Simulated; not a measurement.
```yaml
crystal:
  periodic: [false, false, false]
  atoms:
    - {symbol: C, position_ang: [-0.261314, -1.719813, 0.191650]}
    - {symbol: C, position_ang: [0.199252, -0.286074, -0.071816]}
    - {symbol: C, position_ang: [1.726709, -0.245995, -0.120786]}
    - {symbol: C, position_ang: [-0.362730, 0.189770, -1.402710]}
    - {symbol: N, position_ang: [-0.277433, 0.583219, 0.996666]}
    - {symbol: Al, position_ang: [-1.324747, 2.009296, 1.077826]}
    - {symbol: H, position_ang: [0.097750, -2.400492, -0.584844]}
    - {symbol: H, position_ang: [-1.351992, -1.769623, 0.220790]}
    - {symbol: H, position_ang: [0.119912, -2.076010, 1.153022]}
    - {symbol: H, position_ang: [2.074372, 0.770522, -0.317562]}
    - {symbol: H, position_ang: [2.115680, -0.904437, -0.902041]}
    - {symbol: H, position_ang: [2.151024, -0.570380, 0.833774]}
    - {symbol: H, position_ang: [-0.045756, 1.212874, -1.621043]}
    - {symbol: H, position_ang: [-0.013664, -0.452924, -2.213488]}
    - {symbol: H, position_ang: [-1.455607, 0.167616, -1.399506]}
    - {symbol: H, position_ang: [0.092236, 0.274864, 1.887993]}
    - {symbol: H, position_ang: [-1.528470, 2.594405, 2.536877]}
    - {symbol: H, position_ang: [-1.992622, 2.634383, -0.213004]}
basis:
  gaussian: {orbitals: def2-mTZVP}
hamiltonian: {xc: {name: HF}}
correlation: {method: mp2, frozen_orbitals: {C: 9}}
output: {forces: true}
```

```sh
$ dft run in.yaml --threads 4 --pin off --events-out ev --progress --plain --max-ram 11315MiB
```

It prints (some lines left out):

```
Functional definition: HF
Error: "frozen_orbitals" has no count for N
```

In this input frozen orbitals are typed for one element alone, and the program wants a count for each. The program refused the input.
